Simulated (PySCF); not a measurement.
# Vertical ionisation of several complexes

Computed with PySCF 2.14.0, PBE0, def2-SVP on the ligands and scalar-relativistic core potentials on the metal (def2; Stuttgart 1997 for actinides; CRENBL for Ra), no spin-orbit coupling, vacuum. One electron is taken off at the relaxed geometry; the lower of the one or two spin states computed is given. Charges are Mulliken's.

```tsv
compound	state	point group	M–first ligand (Å)	ionisation energy (eV)	−ε(HOMO) (eV)	state after	change of charge on M (e)	spin on M after (e)
BiCl3(NH3)	singlet	C1	2.491	9.79	7.85	doublet	0.13	0.05
RaH2	singlet	C2v	2.365	7.02	5.10	doublet	0.56	0.01
Pb(NCS)2	singlet	C2v	2.189	8.54	6.94	doublet	0.20	-0.02
OsO2(OH)2	singlet	nearly C2v	1.686	10.12	7.84	doublet	0.31	0.79
AcSF	singlet	Cs	2.506	7.65	5.65	doublet	0.64	0.05
```

(1) What follows for compound Ra(CH3)2, state singlet, point group C2v, M–first ligand (Å) 2.744?

One start shape was tried for each compound. Distances are means of the shortest metal–ligand contacts. Open shells may have lower solutions than those found. Not shown here to be minima: BiCl3(NH3), Pb(NCS)2. Unstable modes were found for Ra(CH3)2. Ligands: NCS thiocyanate bound by N.

Results:

(1) ionisation energy (eV): 6.42, −ε(HOMO) (eV): 4.63, state after: doublet, change of charge on M (e): 0.32, spin on M after (e): 0.04.

Run times: 19 timed runs behind this (inputs of 3 to 9 atoms) took 0.3 s to 3.5 min of wall time each (median 13 s), on 2 threads of various Arm Neoverse and Intel Xeon processors. The hosts were shared, so the times are rough.
